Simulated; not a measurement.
Species: Pa+. Configuration: [Rn] 5f2 7s2. All-electron calculation, Dirac Kohn-Sham, PBEsol, spin-unpolarised, spherical densities, finite nucleus; open shells fill j = l - 1/2 first; Fermi nuclear charge, rms radius 5.6995 fm. Program: a radial shooting solver on a logarithmic mesh with Libxc functionals.

Spin-orbit splittings of the eigenvalues, e(l+1/2) - e(l-1/2), with zeta = 2 splitting/(2l+1) and mean radii in bohr:

| shell | occ. | splitting (eV) | zeta (eV) | <r> j=l-1/2 | <r> j=l+1/2 |
|---|---|---|---|---|---|
| 2p | 6 | 3623 | 2415 | 0.04661 | 0.05670 |
| 3p | 6 | 832.2 | 554.8 | 0.1406 | 0.1588 |
| 3d | 10 | 169.9 | 67.97 | 0.1370 | 0.1424 |
| 4p | 6 | 215.8 | 143.9 | 0.3243 | 0.3606 |
| 4d | 10 | 39.83 | 15.93 | 0.3579 | 0.3689 |
| 4f | 14 | 10.27 | 2.933 | 0.3597 | 0.3652 |
| 5p | 6 | 50.31 | 33.54 | 0.7116 | 0.7912 |
| 5d | 10 | 7.412 | 2.965 | 0.8919 | 0.9206 |
| 5f | 2 | 0.7162 | 0.2046 | 1.540 | 1.589 |
| 6p | 6 | 8.269 | 5.513 | 1.690 | 1.920 |

Time and hardware: the run behind this took 0.28 s of wall time on one thread (processor not recorded).
